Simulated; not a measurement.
`[SiH3]C([SiH3])=[Se]` + `C=CNC` → `C=CN(C)[SiH3]` + `[SiH3]C=[Se]`  (ligand exchange at the Si–C bond)

Isolated molecules relaxed with PBE0-D4/def2-TZVP; ΔE leaves out vibrations. CCSD(T)/CBS is the MP2 limit (def2-TZVPP, def2-QZVPP) plus CCSD(T) − MP2 in def2-TZVPP, frozen cores. Functionals use def2-TZVPP. For Se outer-core shells are correlated without core-valence functions, which leaves a few kJ/mol of doubt a bond. Scalar relativity is left out up to krypton. Each species was taken in one conformer, which may not be the lowest.

```
               species  BHLYP energy (Eh)
`[SiH3]C([SiH3])=[Se]`        -3022.20016
               `C=CNC`         -173.21037
       `C=CN(C)[SiH3]`         -463.93344
        `[SiH3]C=[Se]`        -2731.49675
```

Task: Work out ΔE.

Result: ΔE = (-463.93344) + (-2731.49675) − (-3022.20016) − (-173.21037) = -0.01966 Eh = -0.53 eV. CCSD(T)/CBS gives -0.51 eV.

Largest T1 diagnostic among the species: 0.014.

From BLYP to BHLYP (50 % exact exchange), in def2-TZVPP and without D4, ΔE moves by −0.10 eV. Leaving LDA and LC-ωPBE aside and taking each functional with its dispersion term where it has one, the values, not all of them listed here, spread over 0.14 eV, from CAM-B3LYP-D4 to PBE-D4. LDA lies −0.07 eV from PBE without D4. At CCSD(T), def2-SVP lies +0.04 eV from the extrapolated value and def2-TZVPP −0.02 eV.

Wall times of runs on species here (7 to 14 atoms): PBE-D4/def2-TZVPP single point (4 runs), 2.8 to 4.1 s each on 2 to 4 threads; PBE0-D4/def2-TZVP vibrational analysis (4 runs), 59 s to 3.8 min each on 2 to 4 threads, plus one NVIDIA H100 GPU for one of the runs. They ran on various AMD EPYC and Intel Xeon processors (where recorded). Some hosts and some GPUs were shared with other jobs. The program was a development build.
